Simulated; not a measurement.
Species: Po I. Configuration: [Hg] 6p4.

Method: scalar-relativistic Kohn-Sham, SCAN, spin-polarised, spherical densities, finite nucleus; open shells are filled with parallel spins first (spin-orbit coupling, left out, can overturn this in heavy ions); meta-GGA in the generalised Kohn-Sham scheme; Fermi nuclear charge, rms radius 5.5628 fm; computed with a radial shooting solver on a logarithmic mesh with Libxc functionals.

Energy parts (Ry):
| part | energy |
|---|---|
| total | -44377.7611 |
| kinetic | 50480.8100 |
| electron-nucleus | -111029.8218 |
| Hartree | 16979.9761 |
| exchange-correlation | -808.7254 |

Orbitals (lengths in bohr, moments of r in powers of bohr; <r^-3> diverges for s and p1/2):
orbital,occ.,eigenvalue (Ry),<r>,<r^-3>,<r^4>
1s up,1,-6858.832,0.01554,-,3.138e-07
1s down,1,-6858.829,0.01554,-,3.138e-07
2s up,1,-1240.235,0.06536,-,0.00004476
2s down,1,-1240.234,0.06536,-,0.00004476
2p up,3,-1057.938,0.05967,32590,0.00003779
2p down,3,-1057.936,0.05967,32590,0.00003779
3s up,1,-302.0322,0.1686,-,0.001595
3s down,1,-302.0307,0.1686,-,0.001595
3p up,3,-249.8632,0.1710,7637,0.001804
3p down,3,-249.8614,0.1710,7637,0.001804
3d up,5,-198.0801,0.1552,910.0,0.001391
3d down,5,-198.0780,0.1552,910.0,0.001391
4s up,1,-70.76018,0.3699,-,0.03420
4s down,1,-70.75813,0.3699,-,0.03420
4p up,3,-53.59598,0.3950,1902,0.04613
4p down,3,-53.59411,0.3950,1902,0.04613
4d up,5,-34.12963,0.4142,202.4,0.06126
4d down,5,-34.12697,0.4142,202.4,0.06125
4f up,7,-12.84663,0.4291,42.08,0.09171
4f down,7,-12.84253,0.4291,42.09,0.09169
5s up,1,-12.84148,0.8109,-,0.7732
5s down,1,-12.84003,0.8115,-,0.7749
5p down,3,-7.96805,0.9209,371.0,1.341
5p up,3,-7.96627,0.9209,371.6,1.344
5d up,5,-2.48819,1.178,27.45,4.315
5d down,5,-2.47694,1.172,27.66,4.151
6s up,1,-1.32086,2.087,-,37.39
6s down,1,-1.22561,2.048,-,34.83
6p up,3,-0.47635,2.769,33.04,127.0
6p down,1,-0.36788,2.827,32.76,148.2

The highest occupied level is 6p down at -5.005 eV. The electron density at the nucleus is 3.486e+06 e/bohr^3 (large components only). Summed over all electrons, <r^2> = 75.43 bohr^2, which gives a Langevin (diamagnetic) susceptibility term of -59.7 x 10^-6 cm^3/mol. Spin moment in Bohr magnetons: 2. The density falls to 0.001 e/bohr^3 at r = 4.70 bohr. The spin density at the nucleus is -15.10 e/bohr^3 (1s -0.40, 2s 0.15, 3s 0.80, 4s 1.26, 5s 4.92, 6s -21.83). For comparison, the ionisation energy in NIST's Atomic Spectra Database is 8.418 eV (measured). In exact Kohn-Sham theory the highest level is minus the ionisation energy, but local and semilocal functionals leave it too shallow, through self-interaction and a potential that decays too fast; potentials with the right tail come closer.

Time and hardware: the run behind this took 0.37 s on one thread (processor not recorded).
